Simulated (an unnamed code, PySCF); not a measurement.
Positional isomers: benzothiophene cyano+silyl. Gas-phase values, no solvent. Strings in code marks are SMILES.

Quantity: electronic energy of isomers of C9H7NSSi relative to `N#Cc1c([SiH3])sc2ccccc12`, in kcal/mol. The restricted reference of `N#Cc1c([SiH3])ccc2ccsc12`, `N#Cc1c([SiH3])ccc2sccc12`, `N#Cc1c([SiH3])sc2ccccc12`, `N#Cc1cc([SiH3])cc2sccc12`, `N#Cc1cc2c([SiH3])cccc2s1`, `N#Cc1cc2cc([SiH3])ccc2s1`, `N#Cc1cc2cccc([SiH3])c2s1`, `N#Cc1cc2ccsc2cc1[SiH3]` and `N#Cc1ccc([SiH3])c2ccsc12` is unstable towards unrestricted orbitals.

Level 1: frozen-core MP2/cc-pVDZ // PBE-D3(BJ)/def2-SVP (unnamed code)
Level 2: B3LYP/6-311+G** // PBE-D3(BJ)/def2-SVP (PySCF)
Level 3: B3LYP/6-31G* // PBE-D3(BJ)/def2-SVP (PySCF)
Level 4: PBE/6-31G* // PBE-D3(BJ)/def2-SVP (PySCF)

```csv
species,level 1,level 2,level 3,level 4
`N#Cc1cc2ccsc2cc1[SiH3]`,3.21,3.39,2.85,2.79
`N#Cc1cc2cccc([SiH3])c2s1`,4.71,4.39,4.12,3.72
`N#Cc1cc([SiH3])cc2sccc12`,3.25,2.94,2.64,2.71
`N#Cc1c([SiH3])ccc2sccc12`,2.95,3.58,3.02,2.80
`N#Cc1cc2c([SiH3])cccc2s1`,4.80,4.46,4.26,3.91
`N#Cc1ccc([SiH3])c2ccsc12`,3.53,4.25,3.95,3.70
`N#Cc1cc2cc([SiH3])ccc2s1`,5.66,4.35,4.18,4.10
`N#Cc1c([SiH3])ccc2ccsc12`,3.73,4.60,3.98,3.70
```
